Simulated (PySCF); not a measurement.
NICS in isomers of [C8H10P]-.

NICS = −σ at a ghost point: NICS(0) at the centroid of the ring atoms, NICS(1) 1 Å to either side along the normal of their mean plane, zz for the tensor component along that normal. Level: GIAO PBE0/pcSseg-1 (PySCF, non-relativistic, gas phase) on the GFN2-xTB geometries, one conformer each. Atom numbers follow the mapped SMILES.

Question: Order these rings by mean NICS(1)zz, lowest (most negative) first (ppm).
A. ring C4–C5–C6–C7–C8–C9 in `[CH3:1][P-:2][CH2:3][c:4]1[cH:5][cH:6][cH:7][cH:8][cH:9]1` (charge -1)
B. ring C3–C4–P5–C6–C9 in `[CH2:1]=[CH:2][c:3]1[cH:4][p-:5][c:6]([CH2:7][CH3:8])[cH:9]1` (charge -1)
C. ring C3–C4–P5–C6–C7 in `[CH2:1]=[CH:2][c:3]1[cH:4][p-:5][cH:6][c:7]1[CH2:8][CH3:9]` (charge -1)
D. ring C3–P4–C5–C7–C8 in `[CH2:1]=[CH:2][c:3]1[p-:4][c:5]([CH3:6])[cH:7][c:8]1[CH3:9]` (charge -1)
E. ring C3–C4–C5–C6–C7–C8 in `[CH3:1][P-:2][c:3]1[cH:4][cH:5][cH:6][cH:7][c:8]1[CH3:9]` (charge -1)

Answer: C (-25.2), B (-24.0), A (-22.3), D (-20.1), E (-17.6).

```json
{"SMILES": "C=Cc1c[p-]cc1CC", "ring": "5-membered ring with P; formal bonds all aromatic", "NICS(0)": "-10.4", "NICS(1)": "-10.2", "NICS(1)zz": "-25.2", "HOMA": "0.83", "rms pucker (Å)": "0.00", "ring atoms with four or more neighbours": "0"}
{"SMILES": "C=Cc1c[p-]c(CC)c1", "ring": "5-membered ring with P; formal bonds all aromatic", "NICS(0)": "-10.0", "NICS(1)": "-9.8", "NICS(1)zz": "-24.0", "HOMA": "0.81", "rms pucker (Å)": "0.00", "ring atoms with four or more neighbours": "0"}
{"SMILES": "C[P-]Cc1ccccc1", "ring": "6-membered carbocycle; formal bonds all aromatic", "NICS(0)": "-6.5", "NICS(1)": "-9.3", "NICS(1)zz": "-22.3", "HOMA": "0.99", "rms pucker (Å)": "0.00", "ring atoms with four or more neighbours": "0"}
{"SMILES": "C=Cc1[p-]c(C)cc1C", "ring": "5-membered ring with P; formal bonds all aromatic", "NICS(0)": "-8.8", "NICS(1)": "-8.6", "NICS(1)zz": "-20.1", "HOMA": "0.80", "rms pucker (Å)": "0.00", "ring atoms with four or more neighbours": "0"}
{"SMILES": "C[P-]c1ccccc1C", "ring": "6-membered carbocycle; formal bonds all aromatic", "NICS(0)": "-4.3", "NICS(1)": "-7.6", "NICS(1)zz": "-17.6", "HOMA": "0.91", "rms pucker (Å)": "0.00", "ring atoms with four or more neighbours": "0"}
```

NICS(0) gives another order. The isotropic NICS(1) gives the same order. Over the 5 rings with a HOMA value its correlation coefficient with NICS(1)zz is 0.26. HOMA uses Krygowski's 1993 parameters. NICS(1) and NICS(1)zz are means over the two faces.

Time and hardware: 5 timed runs behind this (PBE0/pcSseg-1 NMR shielding; inputs of 19 atoms) took 42 s to 2.4 min of wall time each (median 67 s), on one thread of various Arm Neoverse and Intel Xeon processors (where recorded). Some machines were shared with other jobs, which can slow a run.
